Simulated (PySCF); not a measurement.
C2H6BN (SMILES B.CC#N), singlet, geometry from GFN2-xTB; CASSCF(2,3)+NEVPT2/6-31G run with PySCF.

The PySCF input:
```python
from pyscf import gto, scf, mcscf, mrpt
import numpy

mol = gto.M(
    atom='''
B     1.88954081    0.12744694    0.86975895
H     2.32997079   -0.98076017    0.84797049
H     2.50728023    0.88742641    0.18901999
H     1.70849842    0.53483560    1.97602946
C    -1.78097228   -0.12012414   -0.81978466
C    -0.48140317   -0.03246998   -0.22159072
N     0.56134416    0.03786189    0.25838770
H    -2.07514141   -1.16585588   -0.91337929
H    -1.76372710    0.33599413   -1.80999122
H    -2.50974141    0.40165670   -0.19890576
''',
    basis='6-31g',
    verbose=4,
)

mf = scf.RHF(mol)
mf.kernel()
mc = mcscf.CASSCF(mf, 3, 2)
mc.fix_spin_(ss=0.0)
mc.kernel()
occ = numpy.linalg.eigvalsh(mc.fcisolver.make_rdm1(mc.ci, mc.ncas, mc.nelecas))[::-1]
ss = mc.fcisolver.spin_square(mc.ci, mc.ncas, mc.nelecas)[0]
print('natural occupations', occ.round(4), ' <S^2>', round(ss, 4))
e2 = mrpt.NEVPT(mc).kernel()
print('E(NEVPT2) = %.10f' % (mc.e_tot + e2))
```

It wrote (shortened):

```
PySCF version 2.14.0

[INPUT] verbose = 4
[INPUT] num. atoms = 10
[INPUT] num. electrons = 30
[INPUT] charge = 0
[INPUT] spin (= nelec alpha-beta = 2S) = 0
[INPUT] symmetry False subgroup None
[INPUT] Mole.unit = angstrom
[INPUT] Symbol           X                Y                Z      unit          X                Y                Z       unit  Magmom
[...]
nuclear repulsion = 102.151030919381
number of shells = 32
number of NR pGTOs = 112
number of NR cGTOs = 48
basis = 6-31g
ecp = {}

******** <class 'pyscf.scf.hf.RHF'> ********
method = RHF
initial guess = minao
damping factor = 0
level_shift factor = 0
DIIS = <class 'pyscf.scf.diis.CDIIS'>
diis_start_cycle = 1
diis_space = 8
diis_damp = 0
SCF conv_tol = 1e-09
SCF conv_tol_grad = None
SCF max_cycles = 50
direct_scf = True
direct_scf_tol = 1e-13
Set gradient conv threshold to 3.16228e-05
Initial guess from minao.
init E= -159.040506409043
[...]
cycle= 1 E= -158.156019684335  delta_E= 0.884  |g|= 0.506  |ddm|= 2.74
[...]
cycle= 2 E= -158.213473013014  delta_E= -0.0575  |g|= 0.396  |ddm|= 0.947
[...]
cycle= 3 E= -158.247088279239  delta_E= -0.0336  |g|= 0.074  |ddm|= 0.342
[...]
cycle= 4 E= -158.248922290292  delta_E= -0.00183  |g|= 0.0254  |ddm|= 0.104
[...]
cycle= 5 E= -158.249111751648  delta_E= -0.000189  |g|= 0.00416  |ddm|= 0.0347
[...]
cycle= 6 E= -158.249120423724  delta_E= -8.67e-06  |g|= 0.000813  |ddm|= 0.00933
[...]
cycle= 7 E= -158.249120639952  delta_E= -2.16e-07  |g|= 0.000134  |ddm|= 0.00154
[...]
cycle= 8 E= -158.249120645421  delta_E= -5.47e-09  |g|= 2.55e-05  |ddm|= 0.000219
[...]
cycle= 9 E= -158.249120645653  delta_E= -2.32e-10  |g|= 3.37e-06  |ddm|= 6.14e-05
[...]
Extra cycle  E= -158.249120645658  delta_E= -4.21e-12  |g|= 1.5e-06  |ddm|= 8.38e-06
converged SCF energy = -158.249120645658

******** <class 'pyscf.mcscf.mc1step.CASSCF'> ********
CAS (1e+1e, 3o), ncore = 14, nvir = 31
max_cycle_macro = 50
max_cycle_micro = 4
conv_tol = 1e-07
conv_tol_grad = None
orbital rotation max_stepsize = 0.02
orbital rotation threshold for CI restart = 0.01
augmented hessian ah_max_cycle = 30
augmented hessian ah_conv_tol = 1e-12
augmented hessian ah_linear dependence = 1e-14
augmented hessian ah_level shift = 1e-08
augmented hessian ah_start_tol = 2.5
augmented hessian ah_start_cycle = 3
augmented hessian ah_grad_trust_region = 3
kf_trust_region = 3
kf_interval = 4
ci_response_space = 4
ci_grad_trust_region = 3
with_dep4 0
natorb = False
canonicalization = True
sorting_mo_energy = False
[...]
CASCI E = -158.249937548056  S^2 = 0.0000000
CASSCF energy = -158.279341611511
CASCI E = -158.279341611511  E(CI) = -1.65824469067189  S^2 = 0.0000000
[...]
0 B 2pz         -0.00380   0.04994   0.12492
0 B 3px          0.00349  -0.00458  -0.03089
0 B 3py          0.00817  -0.01074  -0.06666
0 B 3pz         -0.00905   0.01188   0.07237
1 H 1s          -0.04134   0.05214  -0.05698
1 H 2s          -0.00324   0.00046  -0.00328
2 H 1s           0.08461  -0.10462   0.11594
2 H 2s           0.00633  -0.00015   0.00262
3 H 1s          -0.04122   0.05200  -0.05675
3 H 2s          -0.00322   0.00046  -0.00319
4 C 1s           0.00000   0.00000   0.00000
4 C 2s           0.00059  -0.00026  -0.00111
4 C 3s          -0.00000   0.00016   0.00041
4 C 2px          0.00487   0.01321  -0.02255
4 C 2py          0.01174   0.03070  -0.04922
4 C 2pz         -0.01305  -0.03391   0.05381
4 C 3px          0.00501   0.00780  -0.01537
4 C 3py          0.01138   0.01769  -0.03546
4 C 3pz         -0.01248  -0.01942   0.03934
5 C 1s           0.00001   0.00000   0.00002
5 C 2s           0.00057   0.00085   0.00191
5 C 3s          -0.00006   0.00026   0.00421
5 C 2px         -0.18642  -0.20551   0.00769
5 C 2py         -0.42577  -0.46898   0.01728
5 C 2pz          0.46844   0.51594  -0.01882
5 C 3px          0.00552   0.00074  -0.17449
5 C 3py          0.01269   0.00163  -0.40269
5 C 3pz         -0.01399  -0.00177   0.44449
6 N 1s           0.00000   0.00000   0.00001
6 N 2s           0.00015  -0.00049   0.00065
6 N 3s          -0.00009  -0.00013   0.00357
6 N 2px         -0.20968   0.18475  -0.00575
6 N 2py         -0.47615   0.42006  -0.01395
6 N 2pz          0.52322  -0.46172   0.01544
6 N 3px         -0.00025  -0.01496  -0.20986
6 N 3py         -0.00066  -0.03418  -0.47296
6 N 3pz          0.00074   0.03761   0.51870
7 H 1s          -0.04946  -0.07845  -0.02010
7 H 2s          -0.00368  -0.00382   0.00225
8 H 1s           0.07260   0.11397   0.03015
8 H 2s           0.00522   0.00511  -0.00365
9 H 1s          -0.02200  -0.03514  -0.00898
9 H 2s          -0.00170  -0.00182   0.00073
<CAS-nat-orb|mo-hf>  15     12      -0.75654398
<CAS-nat-orb|mo-hf>  15     15       0.43499870
<CAS-nat-orb|mo-hf>  16     16       0.84794786
<CAS-nat-orb|mo-hf>  17     33      -0.48329787
Sr    (-1)',   E = -0.00000000031034
Si    (+1)',   E = -0.00068794556539
Sijrs (0)  ,   E = -0.24901614050750
Sijr  (+1) ,   E = -0.00811022277196
Srsi  (-1) ,   E = -0.00727125275436
Srs   (-2) ,   E = -0.00070072303383
Sij   (+2) ,   E = -0.00195662022845
Sir   (0)' ,   E = -0.06959449779936
Nevpt2 Energy = -0.337337402971201
E(NEVPT2) = -158.6166790145
```
